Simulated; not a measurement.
Consider the ligand exchange at a B–C bond: `B[C@H]1C[Si@H]1Cl` + `CNCN` → `BN(C)CN` + `Cl[SiH]1CC1`.

Gas-phase electronic energies from the program, PBE0-D4/def2-TZVP geometries. CCSD(T)/CBS is the MP2 limit (def2-TZVPP, def2-QZVPP) plus CCSD(T) − MP2 in def2-TZVPP, frozen cores. Functionals use def2-TZVPP. B3LYP here is the variant with VWN-RPA as its local correlation; programs differ in this. Each species was taken in one conformer, which may not be the lowest.

(1) Is it downhill or uphill in electronic energy at CCSD(T)/CBS, and by how much? (Estimate.)

(2) What do these levels give: PBE-D4, B3LYP-D4, r2SCAN, HF/def2-TZVPP, MP2/def2-QZVPP, MP2/CBS(def2)? (Best estimate.)

Largest T1 diagnostic among the species: 0.012.

## Answers

(1) Computed: Downhill: ΔE = -25.0 kcal/mol.

(2) Computed: PBE-D4 -24.4, B3LYP-D4 -25.6, r2SCAN -24.8, HF/def2-TZVPP -25.6, MP2/def2-QZVPP -24.6, MP2/CBS(def2) -24.4 kcal/mol.

Wall-clock times of runs on species here: PBE0-D4/def2-TZVP vibrational analysis (3 runs), 80 s to 2.9 min each. They ran on 2 to 4 threads of Arm Neoverse V1 (where recorded). Some shared hosts; development build.
